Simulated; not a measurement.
Cf II, 97 electrons, occupied as [Rn] 5f9 6d1 7s1 (not the ground configuration). All-electron calculation, scalar-relativistic Kohn-Sham, PBEsol, spin-polarised, spherical densities, finite nucleus; open shells are filled with parallel spins first (spin-orbit coupling, left out, can overturn this in heavy ions); Fermi nuclear charge, rms radius 5.84 fm (estimated from 0.836 A^(1/3) + 0.57 fm). Program: a radial shooting solver on a logarithmic mesh with Libxc functionals.

Normalised radial functions P(r) = r R(r), r in bohr:

r         5f down  6d down
0.001328   0.0000   0.0000
0.002129   0.0000   0.0001
0.003413   0.0000   0.0002
0.005515   0.0000   0.0008
0.008842   0.0001   0.0026
0.01418    0.0007   0.0084
0.02291    0.0036   0.0248
0.03673    0.0168   0.0611
0.05888    0.0662   0.1135
0.09515    0.2080   0.1167
0.1525     0.4397  -0.0311
0.2446     0.4928  -0.1793
0.3952    -0.0489   0.0442
0.6336    -0.8234   0.2745
1.016     -0.9637  -0.0917
1.642     -0.5635  -0.5690
2.632     -0.2022  -0.6062
4.22      -0.0427  -0.3422
6.819     -0.0035  -0.0866
10.93     -0.0001  -0.0080

5f down: eigenvalue -12.976 eV, 1 radial node at r = 0.384 bohr, <r> = 1.15 bohr, 90 % of the charge inside 1.85 bohr. 6d down (empty): eigenvalue -6.537 eV, 3 radial nodes at r = 0.142, 0.373, 0.939 bohr, <r> = 2.79 bohr, 90 % of the charge inside 4.35 bohr.

Time and hardware: the calculation behind this took 0.55 s (wall time) on one thread (processor not recorded).
